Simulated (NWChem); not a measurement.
Molecule: CHClFNOSi; SMILES F[Si@@]1(Cl)N=CO1

```xyz
7

F      1.8600    -0.1513     0.0074
Si     0.2827     0.0464     0.0551
Cl    -0.5955    -1.7848     0.0371
N     -0.3662     1.3036     1.1116
C     -0.6734     1.8578    -0.0082
O     -0.3015     1.1356    -1.1428
H     -1.1841     2.8043    -0.1855
```
Atoms are numbered in this order, from 1.

All runs: NWChem. Structure relaxed at the B3LYP/6-31G* (spherical d) level. Level: PBE0/def2-SVP with SMD (1 M gas to 1 M solution), gas-phase geometry. Reactions with the solvent are ignored.

| solvent | dielectric constant | solvation free energy (kcal/mol) | cavity-dispersion-structure term (kcal/mol) | dipole in solution (D) |
|---|---|---|---|---|
| water | 78.4 | -3.9 | 2.0 | 1.42 |
| 1,4-dioxane | 2.21 | ___ | 0.4 | 1.25 |
| cyclohexanone | 15.6 | -4.2 | 0.5 | 1.46 |
| tetrahydrofuran | 7.43 | -4.2 | 0.1 | 1.42 |
| toluene | 2.37 | -3.1 | -0.3 | 1.26 |
| diethyl ether | 4.24 | -4.3 | -0.6 | 1.36 |

Task: Some entries are withheld; supply them.

Result: 
- 1,4-dioxane, solvation free energy (kcal/mol): -2.2
